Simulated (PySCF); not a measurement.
# Computed vibrations of [Ho(CO3)]+

[Ho(CO3)]+ (singlet in the valence; each metal's 4f electrons, 10 of them, lie in its core potential, out of spins and levels). PySCF 2.14.0, RKS PBE0, Ho lcecp-1-SVP with ECP56, O def2-SVP, C def2-SVP; non-relativistic Hamiltonian with scalar-relativistic core potentials where named; density fitting; no spin-orbit coupling. Central differences of gradients.

```xyz
5

Ho    0.0000    0.0000   -0.6308
O     1.0998    0.0000    1.0317
O    -1.0998    0.0000    1.0317
C     0.0000    0.0000    1.8674
O     0.0000    0.0000    3.0401
```

Run from Python with OMP_NUM_THREADS=2. Where DIIS fails, smearing, a level shift and second-order steps follow.
It took 38 s on 2 threads of Arm Neoverse V1 (shared host).

Problem. What are the harmonic wavenumbers and infrared intensities?

Solution. Modes are labelled in C2v; negative numbers are unstable modes, those under 60 cm⁻¹ near the noise; a finer grid moves soft modes by up to 10 cm⁻¹.
```tsv
cm⁻¹	km/mol	symmetry
136	7.4	b1
372	1.3	b2
401	29.5	a1
636	5.0	b2
796	32.4	b1
823	109.0	a1
940	122.1	a1
1018	241.8	b2
2020	565.8	a1
```

Problem. Is this a minimum?

Solution. Yes. Ideal gas at 298.15 K and 1 bar: S = 320.0 J/(mol K), Cp = 66.6 J/(mol K), H − H(0 K) = 14.3 kJ/mol (rigid rotor, harmonic modes, spin degeneracy alone, that of the 4f electrons in the core included).

An lcecp potential fixes the number of 4f electrons, so in runs with it no electron can move into or out of that shell.
